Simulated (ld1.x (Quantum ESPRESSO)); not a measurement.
# Pseudopotential generation for Al (Z = 13): ultrasoft, LDA (PZ), fully relativistic.

- Element: aluminium
- Generator: ld1.x (Quantum ESPRESSO) 7.5
- Type: ultrasoft
- Functional: LDA (PZ)
- Relativity: fully relativistic
- Frozen core: [Ne]
- Valence charge: 3
- Reference configuration: 3s2 3p1
- Partial waves: 3s (bound): rc 0.85 bohr; 3s channel at -0.2 Ry: rc 0.85 bohr; 3p (bound): rcut 2.25, rcutus 3.10 bohr; 3p channel at 0.3 Ry: rcut 2.25, rcutus 3.10 bohr
- Local potential: all-electron potential smoothed inside 1.75 bohr (lloc = -2)
- Core correction: none
- Augmentation charge: built from norm-conserving waves at rcut, not smoothed further

Open shells are filled in proportion to 2j + 1 (rel_dist='average').

All-electron outer shells of the reference configuration (LDA (PZ), scalar-relativistic, ld1.x):

```csv
shell,level (eV),outermost node (bohr),outermost maximum (bohr)
2s,-107.50,0.17,0.50
2p,-69.71,–,0.43
3s,-7.84,0.80,2.06
3p,-2.79,0.82,2.64
```

**Question.** Does the generator finish with these settings?

**Answer.** No. ld1.x (Quantum ESPRESSO) 7.5 stopped with "run_pseudo: Errors in PS-KS equation": the pseudo-atom solver did not find the valence states with the expected number of nodes, which is the usual sign of a ghost state. Before that it printed "Warning: n=1, l=0 expected 0 nodes, found 2".

Time and hardware: the calculation behind this lasted 3.2 s of wall time on one thread (processor not recorded).
